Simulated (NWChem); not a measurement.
Species: C2H4ClCu; SMILES of its parts C=C.[Cl][Cu]

```xyz
8

Cu     0.0000     0.0000    -0.0602
Cl     0.0000     0.0000     2.0389
C      0.0000     0.6852    -1.9881
C      0.0000    -0.6852    -1.9881
H     -0.9311     1.2538    -2.0876
H      0.9311     1.2538    -2.0876
H      0.9311    -1.2538    -2.0876
H     -0.9311    -1.2538    -2.0876
```
Atoms are numbered in this order, from 1.

Program: NWChem. Structure relaxed at the PBE0/def2-SVP level. GIAO values for the isolated, static molecule; σ is the absolute isotropic shielding, δ = σ(reference) − σ with the isolated reference molecule computed at the same levels (13C: tetramethylsilane, 1H: tetramethylsilane).

For level LDA (Slater exchange, VWN5)/pcSseg-1:

* **σ Cu1 (ppm)**: 768.5
* **σ Cl2 (ppm)**: 828.2

Task: Estimate the same quantities for level PBE0/pcSseg-1.

Result: σ Cu1 (ppm): 981.9
σ Cl2 (ppm): 967.5
